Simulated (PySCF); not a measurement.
C4H4BrFSi.
Numbering: `[F:1][Si:2]1([Br:3])[CH:4]=[CH:5][CH:6]=[CH:7]1` (hydrogens: H8 on C4; H9 on C5; H10 on C6; H11 on C7)

Structure used (GFN2-xTB), in Å, numbered top down from 1:
```xyz
11
C4H4BrFSi angstrom
F      1.916    0.986    1.572
Si     1.188    0.568    0.201
Br     2.615    1.150   -1.375
C      0.569   -1.202    0.122
C     -0.754   -1.166   -0.068
C     -1.374    0.157   -0.143
C     -0.562    1.211   -0.014
H      1.129   -2.118    0.189
H     -1.374   -2.045   -0.159
H     -2.440    0.233   -0.291
H     -0.907    2.229   -0.060
```

Jobs on this species (11 atoms, 86 electrons) with PySCF (density fitting). Hardware of each: one thread, Arm Neoverse V2 (aarch64), no GPU (shared host). Other jobs ran on the host; a repeat could differ by tens of per cent or more. Peak memory is the resident size of the whole Python process, interpreter and libraries included.

```json
{"level and settings": "PBE0/pcSseg-1", "work": "shieldings, ring-centre shieldings, charges and field gradients, density and orbital grids written", "basis functions": "170", "SCF cycles": "?", "wall time": "?", "peak memory": "?"}
{"level and settings": "PBE0/def2-SVPD", "work": "6 singlets by full TDDFT, 2 Tamm–Dancoff triplets, polarisability, density and orbital grids written", "basis functions": "200", "SCF cycles": "11", "wall time": "29 s", "peak memory": "0.83 GiB"}
{"level and settings": "PBE0/pcSseg-0, grid level 4", "work": "shieldings, ring-centre shieldings, charges and field gradients", "basis functions": "91", "SCF cycles": "11", "wall time": "12 s", "peak memory": "0.59 GiB"}
```

**Question.** Fill in the missing figures.

**Answer.** 
- PBE0/pcSseg-1; shieldings, ring-centre shieldings, charges and field gradients, density and orbital grids written: 24 s, 0.87 GiB, 12 SCF cycles

**Question.** What do all jobs in the table cost together?

**Answer.** About 65 s; the longest takes about 45 % of that, and about 2.4 times as long as the shortest.
